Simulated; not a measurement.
Fr I, configuration [Rn] 7s1. Calculated with a radial shooting solver on a logarithmic mesh with Libxc functionals: Dirac Kohn-Sham, PBE, spin-unpolarised, spherical densities, finite nucleus; Fermi nuclear charge, rms radius 5.6951 fm.

Spin-orbit splittings of the eigenvalues, e(l+1/2) - e(l-1/2), with zeta = 2 splitting/(2l+1) and mean radii in bohr:

| shell | occ. | splitting (eV) | zeta (eV) | <r> j=l-1/2 | <r> j=l+1/2 |
|---|---|---|---|---|---|
| 2p | 6 | 2909 | 1939 | 0.05011 | 0.05967 |
| 3p | 6 | 660.0 | 440.0 | 0.1506 | 0.1679 |
| 3d | 10 | 137.6 | 55.02 | 0.1453 | 0.1505 |
| 4p | 6 | 167.0 | 111.3 | 0.3495 | 0.3849 |
| 4d | 10 | 31.07 | 12.43 | 0.3850 | 0.3960 |
| 4f | 14 | 7.619 | 2.177 | 0.3944 | 0.4001 |
| 5p | 6 | 35.75 | 23.83 | 0.7894 | 0.8719 |
| 5d | 10 | 4.963 | 1.985 | 1.017 | 1.049 |
| 6p | 6 | 4.547 | 3.032 | 2.056 | 2.353 |

The calculation behind this took 3.2 s (wall time) on one thread (processor not recorded).
